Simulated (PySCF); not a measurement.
CS2, charge +1, doublet, geometry from GFN2-xTB (a state made from the parent by changing its charge; the spin is typed, not shown lowest).

Here is a job for PySCF.
```python
from pyscf import gto, scf, dft

mol = gto.Mole()
mol.atom = '''
    S    -0.00000000   -0.00000000   -1.55963386
    C     0.00000000    0.00000000    0.00000000
    S     0.00000000    0.00000000    1.55963386
'''
mol.basis = 'aug-cc-pvtz'
mol.charge = 1
mol.spin = 1
mol.verbose = 5
mol.build()

mf = dft.UKS(mol)
mf.xc = 'tpss'
mf = mf.density_fit(auxbasis='def2-universal-jkfit')
mf.kernel()
mf.analyze()
```

What does this run give for the nuclear repulsion energy, total energy, number of basis functions?


```
Property                          Value
-------------------------  ------------
nuclear repulsion energy    108.5747 Eh
total energy               -834.2297 Eh
number of basis functions           146
```

These values belong to the state on which the SCF converged, which isn't shown to be the lowest.
